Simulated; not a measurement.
All-electron atom: Rn I in [Rn]. Method: non-relativistic Kohn-Sham, PBE, spin-polarised, spherical densities, point nucleus; relativity is left out, which matters for an element this heavy; computed with a radial shooting solver on a logarithmic mesh with Libxc functionals.

X-ray form factor f0, the Fourier transform of the density (f0(0) = 86):

sin(theta)/lambda (1/angstrom),f0 (electrons)
0.05,84.577
0.1,80.939
0.15,76.364
0.2,71.817
0.25,67.666
0.3,63.912
0.4,57.199
0.5,51.228
0.6,46.025
0.8,37.892
1,31.781
1.25,25.614
1.5,20.843
2,15.298

Time and hardware: the run behind this took 0.26 s on one thread (processor not recorded).
